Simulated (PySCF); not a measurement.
Two species compared at the same levels of theory.

First species: C₇H₁₀F₃P.
Z-matrix (Å and degrees, GFN2-xTB geometry), rows numbered from 1:
```
C 
C   1  1.4913
C   2  1.3242  1  126.52
C   3  1.4982  2  116.84  1   178.10
P   4  1.8670  3  106.20  2    14.79
C   5  1.8847  4   95.07  3    79.35
C   6  1.5031  5  109.62  4  -178.24
F   7  1.3431  6  112.96  5    68.55
F   7  1.3403  6  112.38  5   -51.76
F   7  1.3472  6  112.57  5  -171.69
C   2  1.5055  1  118.17  3   178.44
H   1  1.0867  2  110.90  3    -0.33
H   1  1.0898  2  110.41  3   120.46
H   1  1.0896  2  110.10  3  -120.89
H   3  1.0785  2  123.99  1     0.27
H   4  1.0922  3  113.06  2   137.00
H   4  1.0950  3  110.39  2  -102.85
H   6  1.0925  5  108.61  4    64.92
H   6  1.0921  5  112.15  4   -56.45
H  11  1.0952  2  110.20  1   -75.70
H  11  1.0911  2  112.83  1    43.98
```

Second species: C6H13NSi.
Atom-mapped SMILES: `[CH3:1][SiH2:2][CH2:3][CH2:4][CH2:5][CH2:6][C:7]#[N:8]` (hydrogens: H9, H10, H11 on C1; H12, H13 on Si2; H14, H15 on C3; H16, H17 on C4; H18, H19 on C5; H20, H21 on C6)

Levels: PBE0/pcSseg-1 for HOMO energy, LUMO energy and HOMO–LUMO gap. Geometries: GFN2-xTB. Each structure is a single optimised conformer of the isolated species, non-relativistic unless stated. Electronic properties by PySCF.

Dipoles, sizes and rotational constants follow the conformer. The torsions of the flexible species, by atom-mapped SMILES:
- `[CH3:1][SiH2:2][CH2:3][CH2:4][CH2:5][CH2:6][C:7]#[N:8]`: C1–Si2–C3–C4 180°, Si2–C3–C4–C5 -179°, C3–C4–C5–C6 -179°, C4–C5–C6–C7 -64°

The conformers of `CC1=CCP(CC(F)(F)F)C1` aren't listed.

Values for the first species:

- HOMO energy: -7.04 eV
- LUMO energy: 0.22 eV
- HOMO–LUMO gap: 7.26 eV

Question: Estimate the same properties for the second species, and the change in each.

Answer: 
```
     property     first    second  second less first
  HOMO energy  -7.04 eV  -8.39 eV           -1.35 eV
  LUMO energy   0.22 eV   0.66 eV           +0.44 eV
HOMO–LUMO gap   7.26 eV   9.05 eV           +1.79 eV
```

Of two timed runs behind this (PBE0/pcSseg-1 NMR shielding; inputs of 21 atoms), the shorter took 43 s of wall time and the longer 75 s, on one thread of Arm Neoverse V2. The hosts were shared with other jobs.
